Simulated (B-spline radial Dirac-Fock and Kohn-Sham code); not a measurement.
Method: one-electron (LDA, Dirac) transition rates at Dirac-Fock energies. Computed with a B-spline atomic structure program. Free neutral atoms.

Q: Order these holes by fluorescence yield, smallest first.
A. P K (1s)
B. Lv K (1s)
C. Ir L3 (2p3/2)
D. Si L3 (2p3/2)
E. Ge L3 (2p3/2)

A: D (0.000262), E (0.0138), A (0.0641), C (0.289), B (0.983).
